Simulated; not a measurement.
Bk I, 97 electrons, occupied as [Rn] 5f9 7s2. Calculated with a radial shooting solver on a logarithmic mesh with Libxc functionals: scalar-relativistic Kohn-Sham, LDA (Slater exchange, VWN5 correlation), spin-unpolarised, spherical densities, point nucleus; hard spherical wall at 2.5 bohr.

Normalised radial functions P(r) = r R(r), r in bohr:

r,5s,6d
0.0007742,0.1557,0.0000
0.001016,0.1829,0.0000
0.001334,0.2127,0.0000
0.001737,0.2429,0.0001
0.00228,0.2734,0.0002
0.002992,0.2997,0.0003
0.003896,0.3159,0.0007
0.005114,0.3154,0.0013
0.006713,0.2873,0.0027
0.008741,0.2231,0.0053
0.01147,0.1100,0.0104
0.01506,-0.0507,0.0200
0.01961,-0.2342,0.0366
0.02574,-0.4035,0.0653
0.03379,-0.4711,0.1100
0.04399,-0.3536,0.1689
0.05775,-0.0127,0.2346
0.0758,0.4297,0.2748
0.0987,0.6643,0.2415
0.1295,0.3926,0.0901
0.1687,-0.3242,-0.1490
0.2214,-0.9136,-0.3561
0.2906,-0.6186,-0.3270
0.3784,0.4598,-0.0041
0.4967,1.4333,0.4281
0.652,1.4799,0.5793
0.849,0.8794,0.2523
1.114,0.3085,-0.4035
1.463,0.0627,-0.9637
1.905,0.0074,-0.9528
2.5,0.0000,0.0000

5s: eigenvalue -343.57 eV, 4 radial nodes at r = 0.0139, 0.0582, 0.151, 0.342 bohr, <r> = 0.602 bohr, 90 % of the charge inside 0.849 bohr. 6d (empty): eigenvalue 52.251 eV, 3 radial nodes at r = 0.144, 0.379, 0.950 bohr, <r> = 1.56 bohr, 90 % of the charge inside 2.06 bohr.

The run behind this needed 0.24 s on one thread (processor not recorded).
